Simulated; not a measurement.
Reactions of FHMgS (`[F][Mg][SH]`).

Program: an electronic-structure code. Geometries: PBE0-D4/def2-TZVP. ΔE: electronic, gas phase. CCSD(T)/CBS adds triple-zeta CCSD(T) − MP2 to the extrapolated MP2 energy (def2 sets, frozen cores). This one scheme is used for every species. For Mg outer-core shells are correlated without core-valence functions, which leaves a few kJ/mol of doubt a bond. One conformer a species, not always the lowest.

Task: Order these by ΔE at CCSD(T)/CBS, lowest first. (An estimate is asked.)
A. `[F][Mg][SH]` + H₂ → `[F][MgH]` + H₂S
B. `[F][Mg][SH]` + H₂S → `[SH][Mg][SH]` + H–F
C. `[F][Mg][SH]` + CH₃OH → `C[O][Mg][SH]` + H–F
D. `[F][Mg][SH]` + H₂O → `[OH][Mg][F]` + H₂S
E. `[F][Mg][SH]` + CH₄ → `[CH3][Mg][F]` + H₂S

Result: D (+0.15 eV), B (+0.44 eV), C (+0.57 eV), A (+1.14 eV), E (+1.49 eV).

Largest T1 diagnostic: 0.011, for `[OH][Mg][F]`.

Wall-clock times of runs on species here: PBE0-D4/def2-TZVP vibrational analysis (12 runs), 0.15 to 52 s each. They ran on 2 to 4 threads of Arm Neoverse V1 or Arm Neoverse V2 (where recorded). Some shared hosts; development build.
